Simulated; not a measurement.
One geometry of `C=CO[SiH2][SiH3]`, several functionals.

```yaml
crystal:
  periodic: [false, false, false]
  atoms:
    - {symbol: C, position_ang: [-1.513725, 2.042312, 1.033563]}
    - {symbol: C, position_ang: [-0.908551, 1.371412, 0.066262]}
    - {symbol: O, position_ang: [0.415179, 1.084767, 0.089024]}
    - {symbol: Si, position_ang: [1.139778, -0.091944, -0.832768]}
    - {symbol: Si, position_ang: [0.733711, -2.233540, 0.033038]}
    - {symbol: H, position_ang: [-2.568135, 2.264988, 0.950166]}
    - {symbol: H, position_ang: [-0.973035, 2.382317, 1.907845]}
    - {symbol: H, position_ang: [-1.448298, 1.030590, -0.817441]}
    - {symbol: H, position_ang: [2.586447, 0.233506, -0.824064]}
    - {symbol: H, position_ang: [0.617793, -0.007539, -2.227914]}
    - {symbol: H, position_ang: [1.411834, -3.244937, -0.823845]}
    - {symbol: H, position_ang: [-0.726930, -2.516821, 0.039991]}
    - {symbol: H, position_ang: [1.254334, -2.349710, 1.420941]}
basis:
  gaussian: {orbitals: def2-TZVPP}
hamiltonian: {xc: {name: BHLYP}, dispersion: d4}
output: {orbitals: {seedname: orbitals}}
```

```sh
$ dft run in.yaml --threads 4 --pin off --events-out ev --progress --plain --max-ram 10444MiB
```

Shortened log:

```
Functional definition: BHLYP
1711 factors; their error is unknown
mean field evaluation 1: about -20001.7635 eV, gradient 4.8e1 eV
mean field evaluation 2: about -20002.2176 eV, gradient 4.7e1 eV
mean field evaluation 4: about -20006.3821 eV, gradient 2.6e0 eV
mean field evaluation 8: about -20006.3969 eV, gradient 5.1e-2 eV
mean field evaluation 16: about -20006.5162 eV, gradient 5.0e-5 eV
mean field -20006.51621116 eV, -735.2259098564 hartree, gradient 5.0e-5 eV, S^2 0.000000; 0 other end points of the search recorded, 0 dependent functions left out
reference -20006.51643466 eV, -735.2259180700 hartree; 28, 28 occupied and 261, 261 virtual orbitals, 1711 factors
Total energy: -20006.86630240 eV, -735.2387754722 hartree
```

It took 4.3 s on 4 threads of an Arm Neoverse V1 on a shared host, with 0.83 GiB of host memory at the peak.

Changing it to `hamiltonian: {xc: pbe, dispersion: d4}` and forces (abridged; 3.3 s):

```
Functional definition: PBE
mean field evaluation 16: about -19995.2747 eV, gradient 8.5e-3 eV
mean field -19995.27474536 eV, -734.8127936081 hartree, gradient 3.2e-5 eV, S^2 0.000000
Total energy: -19995.55387757 eV, -734.8230515276 hartree
Atom 0 force    -0.203815     0.223614     0.316833 eV/Å
Atom 1 force    -0.124164    -0.137616    -0.278449 eV/Å
Atom 2 force     0.343038     0.238405     0.281576 eV/Å
Atom 3 force     0.129318    -0.329860    -0.166964 eV/Å
Atom 4 force     0.016719     0.069799    -0.032450 eV/Å
Atom 5 force    -0.217236     0.058071    -0.006195 eV/Å
Atom 6 force     0.097566     0.075417     0.190367 eV/Å
Atom 7 force    -0.119530    -0.084747    -0.208369 eV/Å
Atom 8 force     0.155980     0.042257     0.003761 eV/Å
Atom 9 force    -0.050043     0.001378    -0.161402 eV/Å
Atom 10 force     0.066049    -0.107799    -0.081798 eV/Å
Atom 11 force    -0.144580    -0.031904     0.002975 eV/Å
Atom 12 force     0.050699    -0.017014     0.140114 eV/Å
Dipole moment:    -0.036325    -0.114837    -0.121916 e Å
```

The same input with `hamiltonian: {xc: {name: B97M-V}}` (abridged; 13 s):

```
Functional definition: B97M-V
mean field evaluation 16: about -20004.2653 eV, gradient 1.9e-3 eV
mean field -20004.26532994 eV, -735.1431914973 hartree, gradient 2.7e-5 eV, S^2 0.000000
Total energy: -20004.26540875 eV, -735.1431943936 hartree
```

Changing it to `hamiltonian: {xc: {name: LC-wPBE}}` (abridged; 3.3 s):

```
Functional definition: LC-wPBE
mean field evaluation 16: about -20001.1609 eV, gradient 3.5e-5 eV
mean field -20001.16092060 eV, -735.0291065583 hartree, gradient 3.5e-5 eV, S^2 0.000000
Total energy: -20001.16092061 eV, -735.0291065586 hartree
```

Changing it to `hamiltonian: {xc: hse06, dispersion: d4}` (abridged; 4.5 s):

```
Functional definition: HSE06
mean field evaluation 16: about -19996.6000 eV, gradient 1.5e-4 eV
mean field -19996.59996044 eV, -734.8614943639 hartree, gradient 2.1e-5 eV, S^2 0.000000
Total energy: -19996.82369987 eV, -734.8697166362 hartree
```

With the line `hamiltonian: {xc: {name: B3LYP}, dispersion: d4}` and forces (abridged; 6.5 s):

```
Functional definition: B3LYP
mean field evaluation 16: about -20010.2761 eV, gradient 1.8e-4 eV
mean field -20010.27605979 eV, -735.3640817450 hartree, gradient 3.5e-5 eV, S^2 0.000000
Total energy: -20010.72400020 eV, -735.3805432514 hartree
Atom 0 force    -0.087451     0.074136     0.101213 eV/Å
Atom 1 force    -0.298186     0.037879    -0.089537 eV/Å
Atom 2 force     0.210647    -0.023986     0.017814 eV/Å
Atom 3 force     0.175577    -0.024880    -0.158410 eV/Å
Atom 4 force    -0.024340    -0.112078     0.045992 eV/Å
Atom 5 force     0.066641    -0.005212     0.023885 eV/Å
Atom 6 force    -0.046475    -0.016360    -0.054014 eV/Å
Atom 7 force     0.041047     0.027988     0.065625 eV/Å
Atom 8 force    -0.085377    -0.021925    -0.007178 eV/Å
Atom 9 force     0.034332    -0.002191     0.079996 eV/Å
Atom 10 force    -0.042057     0.053629     0.054743 eV/Å
Atom 11 force     0.089103     0.011705     0.002684 eV/Å
Atom 12 force    -0.033460     0.001295    -0.082811 eV/Å
Dipole moment:    -0.048123    -0.120346    -0.129889 e Å
```

HSE06 is the plane-wave form, built on full-range PBE exchange.

B3LYP takes the VWN-RPA correlation (the form of Gaussian; ORCA's B3LYP/G).
